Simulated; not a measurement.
Reactions of C4H9Br, SMILES `CC(C)(C)Br`.

Calculated with an electronic-structure code (gas phase, PBE0-D4/def2-TZVP geometries, no zero-point term in ΔE). CCSD(T)/CBS is the MP2 limit (def2-TZVPP, def2-QZVPP) plus CCSD(T) − MP2 in def2-TZVPP, frozen cores. Elements past krypton have def2 core potentials. For Br, Sn outer-core shells are correlated without core-valence functions, which leaves a few kJ/mol of doubt a bond. Scalar relativity is left out up to krypton. One conformer a species, not always the lowest.

(1) Order these by ΔE at CCSD(T)/CBS, lowest first. (Best estimate.)
A. `CC(C)(C)Br` + `C=CNCC` → `C=CN(CC)C(C)(C)C` + HBr
B. `CC(C)(C)Br` + `O[SiH2]S[SiH2]Cl` → `CO[SiH2]S[SiH2]Cl` + `CC(C)Br`
C. `CC(C)(C)Br` + `C[NH][SnH3]` → `CC[NH][SnH3]` + `CC(C)Br`
D. `CC(C)(C)Br` + `O=C(O)C(F)(F)F` → `COC(=O)C(F)(F)F` + `CC(C)Br`

Largest T1 diagnostic: 0.014, for `O=C(O)C(F)(F)F`.

## Answers

(1) C (+3.2 kJ/mol), A (+26.0 kJ/mol), D (+50.6 kJ/mol), B (+73.7 kJ/mol).

Wall-clock times of runs on species here: PBE0-D4/def2-TZVP vibrational analysis (7 runs), 3.5 s to 3.6 min each. They ran on 2 to 4 threads of various AMD EPYC and Arm Neoverse processors (where recorded), plus one NVIDIA H100 GPU for 2 of the runs. Some shared hosts and GPUs; development build.
